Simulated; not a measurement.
`[CH3][Ti-]1([OH])([Cl])[O]C=CC=[O+]1` and `[Li-]1[O]C=CC=[O+]1` differ in one atom or group.

PBE0-D4/def2-TZVP geometries, multiplicity 1. Each molecule was computed in one conformer, which needn't be the lowest.

Scalar relativity is left out up to krypton.

| property | `[CH3][Ti-]1([OH])([Cl])[O]C=CC=[O+]1` |
| --- | --- |
| size of the dipole moment (PBE/def2-TZVPP) / D | 3.85 |
| LUMO energy (ωB97M-V/def2-TZVPP) / eV | -0.42 |
| HOMO energy (PBE/def2-TZVPP) / eV | -6.24 |
| size of the dipole moment (ωB97M-V/def2-TZVPP) / D | 4.22 |
| LUMO energy (B3LYP/def2-TZVPP) / eV | -2.75 |
| HOMO energy (ωB97M-V/def2-TZVPP) / eV | -9.92 |

(1) Give the same properties after the change, and the shifts. (Estimate.)

## Answers

(1) Computed: 
```json
{"property": "size of the dipole moment (PBE/def2-TZVPP) / D", "`[Li-]1[O]C=CC=[O+]1`": "1.80", "shift": "-2.05"}
{"property": "LUMO energy (ωB97M-V/def2-TZVPP) / eV", "`[Li-]1[O]C=CC=[O+]1`": "0.20", "shift": "0.62"}
{"property": "HOMO energy (PBE/def2-TZVPP) / eV", "`[Li-]1[O]C=CC=[O+]1`": "-5.40", "shift": "0.84"}
{"property": "size of the dipole moment (ωB97M-V/def2-TZVPP) / D", "`[Li-]1[O]C=CC=[O+]1`": "1.59", "shift": "-2.63"}
{"property": "LUMO energy (B3LYP/def2-TZVPP) / eV", "`[Li-]1[O]C=CC=[O+]1`": "-1.20", "shift": "1.55"}
{"property": "HOMO energy (ωB97M-V/def2-TZVPP) / eV", "`[Li-]1[O]C=CC=[O+]1`": "-8.52", "shift": "1.40"}
```

With PBE0 the HOMO rises by 1.22 eV and the LUMO rises by 1.57 eV, so the gap widens by about 0.35 eV. PBE moves the HOMO by 0.84 eV and ωB97M-V by 1.40 eV. The zero-point energy changes by -129.3 kJ/mol with -21 modes. Dipoles are sizes alone; their direction can turn.

Positive LUMOs are unbound, so they and the gaps depend on the basis.

B3LYP here is the variant with VWN-RPA as its local correlation; programs differ in this.

Wall-clock times of runs on species here (9 to 16 atoms): PBE0-D4/def2-TZVPP single point (2 runs), 3.7 to 5.5 s each on 2 to 4 threads, plus one NVIDIA H100 GPU for one of the runs; PBE0-D4/def2-TZVP vibrational analysis (2 runs), 3.9 to 5 min each on 2 to 4 threads, plus one NVIDIA H100 GPU for one of the runs. The processor was AMD EPYC 7R13 (where recorded). Some hosts and some GPUs were shared, so the times are rough. The program was a development build.
